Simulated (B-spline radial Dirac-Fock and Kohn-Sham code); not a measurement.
## Binding energies of No⁷⁷⁺

System: No⁷⁷⁺, [Ar] 3d7; nuclear rms radius 5.8989 fm (A = 259).

Calculated with a B-spline atomic structure program, using multi-electron Dirac-Fock with separately optimised hole states, Breit and Lamb-shift corrections added in first order. No correlation. Energies are counted from the vacuum level.

All terms are in eV, carry their sign (relaxation lowers the binding energy) and add up to the binding energy; ⟨r⟩ is the mean radius of the orbital in the initial state.

```
  subshell  −ε (Koopmans)  relaxation    Breit  self-energy  vacuum polarisation  binding energy  ⟨r⟩ (bohr)
    K (1s)       156492.3      -58.40  -689.61      -528.37               155.49        155371.4       0.012
   L1 (2s)        35396.8      -18.37   -91.91       -94.41                27.32         35219.4       0.048
L2 (2p1/2)        34474.7      -23.60  -151.13       -14.41                 4.85         34290.4       0.038
L3 (2p3/2)        27924.6      -17.07   -72.73        -9.39                -0.64         27824.8       0.049
   M1 (3s)        13214.8       -2.78   -21.97       -23.79                 6.96         13173.2       0.122
M2 (3p1/2)        12816.2       -3.58   -35.49        -4.59                 1.44         12774.0       0.113
M3 (3p3/2)        11142.7       -2.36   -16.74        -3.14                -0.16         11120.2       0.132
 M4,5 (3d)        10411.7       -3.26   -12.22         0.37                -0.18         10396.4       0.118
```

For the deepest level, K (1s), the Breit terms make up -0.444 % of the binding energy, QED -0.240 % and orbital relaxation -0.038 %.

Going to the tabulated ground configuration of the next ion removes an electron from M4,5 (3d), computed at 10396.4 eV. NIST lists 10270 ± 120 eV as the ionisation energy of this species (theoretical), -126.40 eV from the computed value. Where a p, d or f shell is open in either ion the computed value averages over both j values and all terms, while the table refers to the lowest levels; that difference holds spin-orbit splitting (largest in heavy or highly charged ions), term energies where several electrons share open shells, and correlation, and it can reach 10 % or more.
